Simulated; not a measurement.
Gas-phase electronic energies from the program, PBE0-D4/def2-TZVP geometries. CCSD(T)/CBS adds triple-zeta CCSD(T) − MP2 to the extrapolated MP2 energy (def2 sets, frozen cores). This one scheme is used for every species. Functionals use def2-TZVPP. B3LYP here is the variant with VWN-RPA as its local correlation; programs differ in this. One conformer a species, not always the lowest.

Reaction (silylene formation by 1,1-elimination): `S[SiH2]C1=CC1` → `SC1=CC1` + `[SiH2]`

`S[SiH2]C1=CC1`:

Cartesian coordinates in Å:
```
S -1.224 2.478 -0.191
Si 0.182 1.238 0.835
C 0.258 -0.428 0.083
C 0.894 -1.366 -0.548
C -0.529 -1.675 -0.288
H -0.543 2.468 -1.349
H -0.346 1.155 2.218
H 1.538 1.841 0.829
H 1.819 -1.709 -0.983
H -1.252 -1.620 -1.101
H -0.796 -2.383 0.496
```

`SC1=CC1`:

```xyz
8

S    -2.031   -0.129    0.746
C    -0.375   -0.209    0.338
C     0.798   -0.716    0.535
C     0.706    0.313   -0.550
H    -2.361    0.805   -0.159
H     1.445   -1.389    1.067
H     1.092    1.320   -0.380
H     0.728    0.005   -1.597
```

`[SiH2]`:

```xyz
3

Si    0.087   -0.103    0.699
H    -0.541    1.000   -0.147
H     0.454   -0.897   -0.552
```

Q: Is it downhill or uphill in electronic energy at CCSD(T)/CBS, and by how much? (Best estimate.)

A: Computed: Uphill: ΔE = +349.1 kJ/mol.

Q: What do these levels give: r2SCAN-D4, PBE0-D4, B3LYP-D4, ωB97X-V, B2PLYP, PBE, MP2/def2-TZVPP, SCS-MP2/def2-TZVPP, CCSD/def2-TZVPP, MP2/def2-QZVPP, HF/CBS(def2), CCSD/CBS(def2)? (An estimate is asked.)

A: the program gave: r2SCAN-D4 361.9, PBE0-D4 352.6, B3LYP-D4 336.6, ωB97X-V 353.2, B2PLYP 338.7, PBE 330.9, MP2/def2-TZVPP 361.2, SCS-MP2/def2-TZVPP 347.9, CCSD/def2-TZVPP 336.3, MP2/def2-QZVPP 367.0, HF/CBS(def2) 334.4, CCSD/CBS(def2) 345.9 kJ/mol.

Largest T1 diagnostic among the species: 0.014.

From PBE to PBE0 (25 % exact exchange), in def2-TZVPP and without D4, ΔE moves by +14.4 kJ/mol. The D4 term adds +13.1 kJ/mol with B3LYP and +7.4 kJ/mol with PBE0; it sums over pairs of atoms, weighted by their polarisabilities, and B3LYP, whose exchange is more repulsive, gets the larger term.

Wall-clock times of runs on species here (3 to 11 atoms): PBE0-D4/def2-TZVPP single point (3 runs), 0.25 to 2.6 s each on 2 to 4 threads; B3LYP-D4/def2-TZVPP single point (3 runs), 0.3 to 4.1 s each on 2 to 4 threads; CCSD(T)/def2-QZVPP single point, 2.1 s on 2 threads; MP2/def2-QZVPP single point (2 runs), 9.5 to 16 s each on 2 to 4 threads; PBE0-D4/def2-TZVP relaxation (3 runs), 1.3 to 20 s each on 2 to 4 threads; PBE0-D4/def2-TZVP vibrational analysis (2 runs), 0.9 s to 1.7 min each on 2 threads. They ran on AMD EPYC 9R45 or Arm Neoverse V1 (where recorded). Some hosts were shared, and the program was a development build.
